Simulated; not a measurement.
The neptunium ion Np+, configuration [Rn] 5f4 6d1 7s1 (the NIST ground configuration). Calculated with a radial shooting solver on a logarithmic mesh with Libxc functionals: scalar-relativistic Kohn-Sham, LDA (Slater exchange, Perdew-Wang correlation), spin-unpolarised, spherical densities, point nucleus.

Local quantities along the radius. ELF = 1/(1 + alpha^2) is the electron localisation function; alpha = (tau - tau_W)/tau_unif compares the Pauli kinetic energy density with that of the uniform gas; r v_xc is r times the local exchange-correlation potential (hartree bohr); s = |grad rho|/(2 (3 pi^2)^(1/3) rho^(4/3)) is the reduced gradient. tau is taken from the large components.

| r (bohr) | ELF | alpha | r v_xc | s |
|---|---|---|---|---|
| 0.0005377 | 1.000 | 0.01632 | -0.07521 | 1.345 |
| 0.0007404 | 1.000 | 0.01815 | -0.09662 | 1.111 |
| 0.001012 | 1.000 | 0.02069 | -0.1228 | 0.9420 |
| 0.001393 | 0.999 | 0.02457 | -0.1559 | 0.8165 |
| 0.001903 | 0.999 | 0.03046 | -0.1951 | 0.7322 |
| 0.002621 | 0.998 | 0.04051 | -0.2426 | 0.6788 |
| 0.003609 | 0.997 | 0.05865 | -0.2965 | 0.6553 |
| 0.004931 | 0.991 | 0.09347 | -0.3528 | 0.6599 |
| 0.00679 | 0.971 | 0.1721 | -0.4093 | 0.6911 |
| 0.009351 | 0.882 | 0.3650 | -0.4584 | 0.7364 |
| 0.01277 | 0.608 | 0.8022 | -0.4971 | 0.7370 |
| 0.01759 | 0.348 | 1.369 | -0.5439 | 0.5669 |
| 0.02403 | 0.425 | 1.163 | -0.6310 | 0.3258 |
| 0.0331 | 0.687 | 0.6745 | -0.7600 | 0.2985 |
| 0.04558 | 0.719 | 0.6251 | -0.8638 | 0.4197 |
| 0.06227 | 0.440 | 1.128 | -0.9081 | 0.4567 |
| 0.08575 | 0.418 | 1.180 | -1.010 | 0.2272 |
| 0.1181 | 0.697 | 0.6599 | -1.183 | 0.2820 |
| 0.1613 | 0.500 | 1.001 | -1.205 | 0.4582 |
| 0.2222 | 0.374 | 1.294 | -1.262 | 0.1870 |
| 0.3035 | 0.711 | 0.6383 | -1.465 | 0.2712 |
| 0.418 | 0.491 | 1.018 | -1.378 | 0.5409 |
| 0.5756 | 0.392 | 1.247 | -1.288 | 0.3311 |
| 0.7864 | 0.636 | 0.7559 | -1.342 | 0.4261 |
| 1.083 | 0.394 | 1.240 | -1.234 | 0.5594 |
| 1.48 | 0.499 | 1.002 | -1.175 | 0.5348 |
| 2.038 | 0.501 | 0.9979 | -1.065 | 0.8317 |
| 2.806 | 0.195 | 2.029 | -0.8656 | 1.203 |
| 3.833 | 0.152 | 2.361 | -0.7131 | 1.510 |
| 5.279 | 0.138 | 2.495 | -0.5393 | 2.954 |
| 7.27 | 0.017 | 7.537 | -0.3066 | 8.585 |
| 9.932 | 0.000 | 71.94 | -0.1159 | 36.12 |

On this mesh the ELF has minima near r = 0.021, 0.073, 0.19, 0.49, 1.1 bohr, which separate the shells, and maxima near 0.039 (0.74), 0.12 (0.70), 0.30 (0.71), 0.79 (0.64), 1.7 (0.56), 4.5 (0.17).

Self-consistent cycle (total energy in hartree, residual of the potential): 1: -28746.40498, 1e+01; 2: -28752.99903, 7e+00; 3: -28753.20340, 1e+00; 4: -28752.78426, 1e-01; 5: -28752.78386, 2e-01; 6: -28752.79053, 5e-02; 7: -28752.79215, 5e-03; 8: -28752.79219, 9e-04; 9: -28752.79219, 1e-04; 10: -28752.79219, 4e-05; 11: -28752.79219, 1e-05; 12: -28752.79219, 1e-06; 13: -28752.79219, 4e-08; 14: -28752.79219, 1e-08.

Time and hardware: the run behind this needed 0.22 s of wall time on one thread of AMD EPYC 7R43. The host was shared with other jobs, which can slow a run.
